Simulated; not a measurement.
Reactions of CH$_{6}$FOSbSi, SMILES `C[O][Sb]([F])[SiH3]`.

Isolated molecules relaxed with PBE0-D4/def2-TZVP; ΔE leaves out vibrations. CCSD(T)/CBS is the MP2 limit (def2-TZVPP, def2-QZVPP) plus CCSD(T) − MP2 in def2-TZVPP, frozen cores. This one scheme is used for every species. DFT in def2-TZVPP. B3LYP here is the variant with VWN-RPA as its local correlation; programs differ in this. No spin–orbit coupling; open shells (•) take unrestricted orbitals. Elements past krypton have def2 core potentials. For Cd, Ga, Sb outer-core shells are correlated without core-valence functions, which leaves a few kJ/mol of doubt a bond. Scalar relativity is left out up to krypton. Each species was taken in one conformer, which may not be the lowest.

```tsv
reaction	r2SCAN-D4 (kJ/mol)	B3LYP-D4 (kJ/mol)	HF/CBS(def2) (kJ/mol)	CCSD(T)/CBS(def2) (kJ/mol)
`C[O][Sb]([F])[SiH3]` + HCl → `C[O][Sb]([SiH3])[Cl]` + H–F	-27	-29	-23	-35
`C[O][Sb]([F])[SiH3]` + CH₃OH → `C[O][Sb]([SiH3])[O]C` + H–F	39	37	53	28
`C[O][Sb]([F])[SiH3]` + `C1[SiH2]O[SiH2]1` → `[SiH3][SiH]1C[SiH2]O1` + `C[O][SbH][F]`	17	19	21	21
`C[O][Sb]([F])[SiH3]` + `[CH3][Ga]([CH3])[NH2]` → `C[NH][Ga]([CH3])[CH3]` + `[OH][Sb]([F])[SiH3]`	-14	-12	-6	-13
`C[O][Sb]([F])[SiH3]` → `C[O]`• + `[F][Sb][SiH3]`•	282	286	157	322
`C[O][Sb]([F])[SiH3]` + `CC#CS` → `CC#CS[SiH3]` + `C[O][SbH][F]`	-42	-39	-50	-42
`C[O][Sb]([F])[SiH3]` + HCl → `[F][Sb]([SiH3])[Cl]` + CH₃OH	-55	-55	-65	-52
`C[O][Sb]([F])[SiH3]` → `[F][SbH][SiH3]` + `C=O`	141	130	100	138
`C[O][Sb]([F])[SiH3]` + `[OH][Cd][OH]` → `[OH][Cd][O][SiH3]` + `C[O][SbH][F]`	-85	-87	-126	-88
`C[O][Sb]([F])[SiH3]` + `O[CH2][ZnH]` → `[SiH3]O[CH2][ZnH]` + `C[O][SbH][F]`	-73	-77	-106	-78
```

Largest T1 diagnostic: 0.019, for `C[O]`•.

Wall times of runs on species here (2 to 15 atoms): PBE0-D4/def2-TZVPP single point (23 runs), 0.15 to 11 s each on 2 to 4 threads, plus one NVIDIA H100 GPU for 2 of the runs; PBE0-D4/def2-TZVP vibrational analysis (22 runs), 1.2 s to 3.9 min each on 2 to 4 threads, plus one NVIDIA H100 GPU for 2 of the runs. They ran on various AMD EPYC, Arm Neoverse and Intel Xeon processors (where recorded). Some hosts and some GPUs were shared with other jobs. The program was a development build.
